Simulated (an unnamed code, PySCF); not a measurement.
Molecule: CN₂, net charge 0, triplet state. 
Coordinates optimised at B3LYP-D3(BJ)/def2-TZVP (unnamed code):
```xyz
3

N      0.0000     0.0000    -1.2242
C      0.0000     0.0000     0.0000
N      0.0000     0.0000     1.2242
```
Charge 0, spin multiplicity 3.

Total electronic energies in hartree. Correlated levels leave the core frozen; radicals and triplets are spin-unrestricted; no spin-orbit term is included. No relativistic terms. Basis-set limits of correlation are two-point, X^-3; Hartree-Fock from the larger set. [CCSD(T)-MP2]/basis is that difference in the basis named.

The UHF reference is spin-contaminated (<S^2> 0.40 over the pure value in the largest basis). 

| level | program | energy (Eh) |
|---|---|---|
| HF/cc-pVDZ | unnamed code | -146.72837 |
| HF/cc-pVTZ | unnamed code | -146.76293 |
| HF/aug-cc-pVQZ | unnamed code | ___ |
| HF-D4/def2-TZVPD | PySCF + dftd4 | -146.77371 |
| PBE-D3(BJ)/def2-TZVPD | unnamed code + dftd3 | -147.38257 |
| BLYP-D3(BJ)/def2-TZVPD | unnamed code + dftd3 | -147.53285 |
| BP86-D4/def2-TZVPD | PySCF + dftd4 | -147.55145 |
| TPSS-D3(BJ)/def2-TZVPD | PySCF + dftd3 | ___ |
| PBE0/def2-SVP | unnamed code | -147.20533 |
| r2SCANh-D4/def2-TZVPD | unnamed code + dftd4 | -147.46205 |
| MN15/def2-TZVPD | PySCF | -147.37073 |
| HSE06-D3(BJ)/def2-TZVPD | unnamed code + dftd3 | -147.36926 |
| CAM-B3LYP/def2-TZVPD | unnamed code | -147.48020 |
| wB97M-V/def2-TZVPD | unnamed code | ___ |
| MP2/aug-cc-pVTZ | unnamed code | -147.18996 |
| MP2/cc-pVQZ | unnamed code | -147.22216 |
| SCS-MP2/aug-cc-pVDZ | unnamed code | -147.06413 |
| CCSD(T)/6-31G | unnamed code | -146.90968 |
| CCSD(T)/cc-pVDZ | PySCF | -147.12362 |
| CCSD(T)/aug-cc-pVTZ | unnamed code | -147.25910 |
| CCSD(T)/cc-pwCVTZ | unnamed code | -147.25993 |
| RI-MP2/CBS(aug-cc-pVTZ,aug-cc-pVQZ)+[CCSD(T)-MP2]/aug-cc-pVTZ | unnamed code | -147.3150 |
| CCSD(T)/CBS(cc-pVTZ,cc-pVQZ) | unnamed code | -147.3105 |

### Question
Complete the blanks.

### Answer

- HF/aug-cc-pVQZ, energy (Eh): -146.77266
- TPSS-D3(BJ)/def2-TZVPD, energy (Eh): -147.57834
- wB97M-V/def2-TZVPD, energy (Eh): -147.50572
